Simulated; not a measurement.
The americium ion Am2+, configuration [Rn] 5f7.

Calculated with a radial shooting solver on a logarithmic mesh with Libxc functionals: Dirac Kohn-Sham, BLYP, spin-unpolarised, spherical densities, finite nucleus; open shells fill j = l - 1/2 first; Fermi nuclear charge, rms radius 5.9048 fm.

Energy parts (eV):
| part | energy |
|---|---|
| total | -829861.38 |
| kinetic | 1033001.46 |
| electron-nucleus | -2156073.37 |
| Hartree | 307067.62 |
| exchange-correlation | -13857.09 |

Orbitals (lengths in bohr, moments of r in powers of bohr):
orbital,occ.,eigenvalue (eV),<r^4>,small-component weight
1s1/2,2,-125099.9,1.652e-07,1.37e-01
2s1/2,2,-23663.29,0.00002204,3.26e-02
2p1/2,2,-22873.71,0.00001244,3.28e-02
2p3/2,4,-18378.52,0.00002483,2.73e-02
3s1/2,2,-6043.188,0.0007823,1.12e-02
3p1/2,2,-5676.664,0.0006579,1.12e-02
3p3/2,4,-4632.250,0.001087,9.60e-03
3d3/2,4,-4046.968,0.0006822,9.50e-03
3d5/2,6,-3838.879,0.0007862,9.10e-03
4s1/2,2,-1576.396,0.01562,4.13e-03
4p1/2,2,-1408.249,0.01574,4.03e-03
4p3/2,4,-1131.539,0.02474,3.41e-03
4d3/2,4,-862.7930,0.02546,3.20e-03
4d5/2,6,-812.4344,0.02879,3.05e-03
4f5/2,6,-458.6435,0.02901,2.71e-03
4f7/2,8,-445.1598,0.03077,2.65e-03
5s1/2,2,-363.3774,0.2708,1.37e-03
5p1/2,2,-296.2432,0.3200,1.27e-03
5p3/2,4,-228.1731,0.5096,1.05e-03
5d3/2,4,-129.4575,0.8387,8.48e-04
5d5/2,6,-119.3376,0.9646,7.99e-04
5f5/2,6,-16.0910,11.00,3.66e-04
5f7/2,1,-14.9351,13.23,3.46e-04
6s1/2,2,-63.6348,6.761,3.27e-04
6p1/2,2,-44.2118,11.13,2.59e-04
6p3/2,4,-33.6055,20.69,1.90e-04

The highest occupied level is 5f7/2 at -14.935 eV. The density falls to 0.001 e/bohr^3 at r = 3.74 bohr.

The calculation behind this needed 0.22 s (wall time) on one thread (processor not recorded).
